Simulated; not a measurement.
In+, configuration [Kr] 4d9 5s2 5d1 (not the ground configuration). All-electron calculation, Dirac Kohn-Sham, SOGGA, spin-unpolarised, spherical densities, finite nucleus; open shells fill j = l - 1/2 first; Fermi nuclear charge, rms radius 4.6156 fm. Program: a radial shooting solver on a logarithmic mesh with Libxc functionals.

Spin-orbit splittings of the eigenvalues, e(l+1/2) - e(l-1/2), with zeta = 2 splitting/(2l+1) and mean radii in bohr:

\begin{tabular}{lrrrrr}
shell & occ. & splitting (eV) & zeta (eV) & <r> j=l-1/2 & <r> j=l+1/2 \\ \hline
2p & 6 & 210.7 & 140.5 & 0.1085 & 0.1138 \\
3p & 6 & 38.07 & 25.38 & 0.3395 & 0.3506 \\
3d & 10 & 7.803 & 3.121 & 0.3223 & 0.3258 \\
4p & 6 & 6.764 & 4.509 & 0.8953 & 0.9247 \\
4d & 9 & 0.9198 & 0.3679 & 1.128 & 1.142 \\
5d & 1 & 0.03326 & 0.01330 & 5.034 & 5.074 \\
\end{tabular}

Time and hardware: the run behind this took 0.18 s (wall time) on one thread of Arm Neoverse N1. The host was shared with other jobs.
